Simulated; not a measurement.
Md1.5+, 99.5 electrons, occupied as [Hg] 5f(up 6.5, down 6.5) 7s(up 0.5, down 0.5) 6p(up 2.75, down 2.75) (fractional occupations, a model configuration). All-electron calculation, scalar-relativistic Kohn-Sham, PBE, spin-polarised, spherical densities, finite nucleus; Fermi nuclear charge, rms radius 5.89 fm (estimated from 0.836 A^(1/3) + 0.57 fm). Program: a radial shooting solver on a logarithmic mesh with Libxc functionals.

Radial electron density D(r) = 4 pi r^2 rho(r):

```
   r/bohr * D(r) (the largest magnitude, 201, reaches the edge; | marks zero)
0.0009338 |        *
 0.001276 |            *
 0.001757 |                 *
   0.0024 |                        *
 0.003305 |                               *
 0.004516 |                                     *
 0.006219 |                                        *
 0.008496 |                                        *
   0.0117 |                                    *
  0.01598 |                                   *
  0.02201 |                                         *
  0.03007 |                                                    *
  0.04108 |                                                      *
  0.05657 |                                             *
  0.07729 |                                              *
   0.1064 |                                                      *
   0.1454 |                                         *
   0.2002 |                                    *
   0.2736 |                                       *
   0.3767 |                     *
   0.5147 |              *
   0.7088 |            *
   0.9683 |       *
    1.333 |   *
    1.822 | *
    2.489 *
    3.427 *
    4.682 *
    6.448 *
    8.809 *
```

D(r) has 5 maxima, at r = 0.00701, 0.0367, 0.105, 0.251, 0.567 bohr, and minima at 0.0148, 0.0648, 0.182, 0.515 bohr, inside which lie 1.80, 10.66, 30.34, 63.60 electrons.

Timing: the run behind this took 0.46 s on one thread (processor not recorded).
